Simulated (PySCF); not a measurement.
How methods differ on the ionisation energy of Ra

Ra [Rn] 7s2 (1S) → Ra⁺ [Rn] 7s1 (2S), as a difference of total energies. Computed with PySCF 2.14 in aug-cc-pVTZ-X2C (10s9p7d4f, 100 functions), with the spin-free X2C one-electron Hamiltonian (Gaussian nucleus). The calculations carry no spin-orbit coupling.

```tsv
method	ionisation energy (eV)	error (eV)
UHF	4.329	-0.949
B3LYP	5.319	+0.041
r2SCAN0	5.013	-0.265
```

Reference: 5.278 eV (measured; NIST Atomic Spectra Database, ionization energies).
